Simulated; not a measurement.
Two members of one family (Series PbX4), computed with an electronic-structure code in the gas phase; def2 core potentials for Pb, no spin–orbit coupling. The two geometries come from different levels. Binding counts from free atoms in the multiplicity of their measured ground term, without zero-point energy. The structures are stationary points that may keep the symmetry of their start.

First: PbCl4 (singlet, charge 0, PBE-D4/def2-SVP geometry).

```xyz
5

Pb    0.000    0.000    0.000
Cl    2.323    0.097    0.764
Cl   -0.907   -2.232    0.428
Cl   -0.091    0.470   -2.399
Cl   -1.326    1.665    1.207
```

```tsv
level	HOMO (eV)	LUMO (eV)	gap (eV)	binding per atom (eV)
LDA (SPW92)/def2-TZVP	-8.45	-6.25	2.20	2.82
PBE-D4/def2-SVP	-8.04	-5.82	2.22	2.42
PBE0-D4/def2-SVP	-9.59	-5.27	4.32	2.27
PBE0-D4/def2-TZVP	-9.78	-5.38	4.40	2.30
HSE06-D4/def2-TZVP	-9.37	-5.74	3.64	2.31
```

Second: PbH4 (singlet, charge 0, PBE0-D4/def2-TZVP geometry).

Cartesian coordinates in Å:
```
Pb 0.000 0.000 0.000
H 0.142 0.008 1.743
H 1.559 -0.351 -0.710
H -0.550 1.567 -0.548
H -1.151 -1.224 -0.486
```

**Question.** Estimate the same table for the second.

**Answer.** 
```json
{"level": "LDA (SPW92)/def2-TZVP", "HOMO (eV)": "-7.80", "LUMO (eV)": "-1.41", "gap (eV)": "6.39", "binding per atom (eV)": "2.26"}
{"level": "PBE-D4/def2-SVP", "HOMO (eV)": "-7.68", "LUMO (eV)": "-0.96", "gap (eV)": "6.72", "binding per atom (eV)": "1.90"}
{"level": "PBE0-D4/def2-SVP", "HOMO (eV)": "-8.87", "LUMO (eV)": "0.01", "gap (eV)": "8.88", "binding per atom (eV)": "1.89"}
{"level": "PBE0-D4/def2-TZVP", "HOMO (eV)": "-8.91", "LUMO (eV)": "-0.37", "gap (eV)": "8.54", "binding per atom (eV)": "1.91"}
{"level": "HSE06-D4/def2-TZVP", "HOMO (eV)": "-8.51", "LUMO (eV)": "-0.75", "gap (eV)": "7.76", "binding per atom (eV)": "1.91"}
```

Cost: 16 timed runs behind this (inputs of 5 atoms) needed 1.1 to 64 s of wall time each (median 3.9 s), on 2 to 4 threads of AMD EPYC 7R13 or Intel Xeon at 2.5 GHz. Of these: PBE-D4/def2-SVP single point (2 runs), 1.1 to 1.8 s each on 2 to 4 threads; PBE0-D4/def2-SVP single point (2 runs), 1.8 to 2.6 s each on 2 to 4 threads; PBE0-D4/def2-TZVP relaxation, 12 s on 4 threads; PBE0-D4/def2-TZVP single point (6 runs), 3.9 to 64 s each on 2 to 4 threads. Each time covers all that its run computed. The hosts were shared, so the times are rough. The program was a development build.
